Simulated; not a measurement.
Ideal-gas functions of `B[N]1[SiH2][S][Zn]1` at 600 K and 1 bar, from a frequency run at PBE0-D4/def2-TZVP.

Molar mass 154.39 g/mol, point group Cs (symmetry number 1), electronic degeneracy 1, moments of inertia 160.31, 226.881, 381.248 u Å². Harmonic wavenumbers (cm⁻¹, unscaled): 80, 183, 211, 276, 371, 389, 482, 502, 590, 665, 678, 819, 972, 985, 1010, 1202, 1393, 2221, 2226, 2514, 2585.

Use S(trans) = R[1.5 ln M + 2.5 ln T − 1.1517]; rotational temperatures θ = 24.2544 K / I; S(rot) = R[ln(√π/σ · √(T³/θAθBθC)) + 1.5]; for each mode x = 1.438777 ν̃/T, S = R[x/(eˣ − 1) − ln(1 − e⁻ˣ)] and H = RT x/(eˣ − 1); 1 cm⁻¹ = 0.0119627 kJ/mol; R = 8.31446 J/(mol·K).

Problem. By hand: the entropy, in J/(mol·K).

Solution. Translation 186.2. Rotation: θ = 0.1513, 0.1069, 0.0636 K, giving 125.6. Vibration, mode by mode: 22.06, 15.23, 14.07, 11.90, 9.56, 9.19, 7.56, 7.26, 6.09, 5.26, 5.13, 3.92, 2.94, 2.87, 2.73, 1.90, 1.32, 0.26, 0.25, 0.14, 0.12, in all 129.7. Electronic 0.0. Sum 441.5 J/(mol·K).

Problem. By hand: H − E and G − E in kJ/mol, counted from the electronic energy.

Solution. Zero-point energy ½ × 20354 × 0.0119627 = 121.7; thermal vibration 40.6; translation, rotation and pV give 4 RT = 20.0. H − E = 182.3 kJ/mol, and G − E = 182.3 − 600 × 441.5/1000 = -82.6 kJ/mol.

Vibration gives 29 % of the entropy, 22.1 J/(mol·K) of it from the mode under 150 cm⁻¹: soft modes count most, and the harmonic formula is weakest for them.

Wall-clock times of runs on this molecule (9 atoms): PBE0-D4/def2-TZVP relaxation, 44 s; PBE0-D4/def2-TZVP vibrational analysis, 3 min. They ran on 4 threads of Arm Neoverse V2. The hosts were shared, so the times are rough. The program was a development build.
